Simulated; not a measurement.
Program: an electronic-structure code. Geometries: PBE0-D4/def2-TZVP. ΔE: electronic, gas phase. CCSD(T)/CBS is the MP2 limit (def2-TZVPP, def2-QZVPP) plus CCSD(T) − MP2 in def2-TZVPP, frozen cores. This one scheme is used for every species. Functionals use def2-TZVPP. B3LYP here is the variant with VWN-RPA as its local correlation; programs differ in this. Elements past krypton have def2 core potentials. For In outer-core shells are correlated without core-valence functions, which leaves a few kJ/mol of doubt a bond. Each species was taken in one conformer, which may not be the lowest.

Reaction (ligand exchange at the In–F bond): `CC(C)[NH][InH][F]` + HCl → `CC(C)[NH][InH][Cl]` + H–F

```tsv
level	ΔE (kcal/mol)	difference from CCSD(T)/CBS
r2SCAN-D4	-12.4	1.5
PBE0-D4	-14.4	-0.5
B2PLYP	-12.4	1.5
r2SCAN	-12.3	1.6
B3LYP	-11.4	2.5
HF/def2-TZVPP	-14.9	-1.0
MP2/def2-TZVPP	-15.1	-1.2
CCSD(T)/def2-TZVPP	-13.9	0.0
SCS-MP2/def2-QZVPP	-13.7	0.2
CCSD/CBS(def2)	-14.0	-0.1
CCSD(T)/CBS	-13.9	0
```

Largest T1 diagnostic among the species: 0.015.

From PBE to PBE0 (25 % exact exchange), in def2-TZVPP and without D4, ΔE moves by −2.3 kcal/mol. The D4 term adds −1.0 kcal/mol with B3LYP and −0.6 kcal/mol with PBE0; it sums over pairs of atoms, weighted by their polarisabilities, and B3LYP, whose exchange is more repulsive, gets the larger term.

CCSD(T)/CBS has its own doubt, a few kJ/mol and more with outer-core shells, so smaller differences from it don't rank the levels.

Wall-clock times of runs on species here (2 to 15 atoms): CCSD(T)/def2-QZVPP single point (2 runs), 0.75 to 0.95 s each on 2 threads; PBE0-D4/def2-TZVP relaxation (4 runs), 0.65 to 61 s each on 2 threads, plus one NVIDIA H100 GPU for 2 of the runs. The processor was AMD EPYC 7R13 (where recorded). Some hosts and some GPUs were shared with other jobs. The program was a development build.
